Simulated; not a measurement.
Reactions of `COB(C)[SeH]`.

Gas-phase electronic energies from the program, PBE0-D4/def2-TZVP geometries. CCSD(T)/CBS is the MP2 limit (def2-TZVPP, def2-QZVPP) plus CCSD(T) − MP2 in def2-TZVPP, frozen cores. This one scheme is used for every species. Functionals use def2-TZVPP. Elements past krypton have def2 core potentials. For Br, Ge, In, Se, Sn outer-core shells are correlated without core-valence functions, which leaves a few kJ/mol of doubt a bond. Scalar relativity is left out up to krypton. One conformer a species, not always the lowest.

| reaction | MP2/CBS(def2) (kJ/mol) | r2SCAN-D4 (kJ/mol) | ωB97M-V (kJ/mol) |
| --- | --- | --- | --- |
| `COB(C)[SeH]` + `[F][In]([F])[Cl]` → `CB(Cl)[SeH]` + `C[O][In]([F])[F]` | 130 | 134 | 141 |
| `COB(C)[SeH]` + `C[O][AlH][Br]` → `COB(C)Br` + `C[O][AlH][SeH]` | 27 | 26 | 26 |
| `COB(C)[SeH]` + `N[SiH](O)S` → `N[Si](O)(S)[SeH]` + `CBOC` | -4 | -4 | -6 |
| `COB(C)[SeH]` + `N[SiH]1BO1` → `COB(C)N` + `[SeH][SiH]1BO1` | -31 | -40 | -39 |
| `COB(C)[SeH]` + `[Cl][GeH2][Br]` → `[Cl][GeH2][SeH]` + `COB(C)Br` | 3 | 5 | 3 |
| `COB(C)[SeH]` + NH₃ → `COB(C)N` + H₂Se | -24 | -34 | -40 |
| `COB(C)[SeH]` + `[OH][SnH2][Br]` → `[OH][SnH2][SeH]` + `COB(C)Br` | 4 | 6 | 5 |
| `COB(C)[SeH]` + `B[CH2][GeH2][NH2]` → `B[CH2][GeH2][SeH]` + `COB(C)N` | -88 | -94 | -97 |
| `COB(C)[SeH]` + `C#[C][AlH2]` → `CO[B](C)[AlH2]` + `C#C[SeH]` | 235 | 221 | 220 |
| `COB(C)[SeH]` + `[OH][GeH]([OH])[F]` → `CB(F)[SeH]` + `C[O][GeH]([OH])[OH]` | 35 | 31 | 31 |

Give the CCSD(T)/CBS values in the same order. (Estimate.)

Computed: 133, 26, -2, -34, 4, -30, 6, -90, 226, 32 kJ/mol.

Largest T1 diagnostic: 0.017, for `C[O][In]([F])[F]`.

Wall times of runs on species here (3 to 13 atoms): PBE0-D4/def2-TZVPP single point (27 runs), 0.46 to 12 s each; PBE0-D4/def2-TZVP vibrational analysis (22 runs), 4.5 s to 5.1 min each. They ran on 2 to 4 threads of various AMD EPYC, Arm Neoverse and Intel Xeon processors (where recorded). Some hosts were shared with other jobs. The program was a development build.
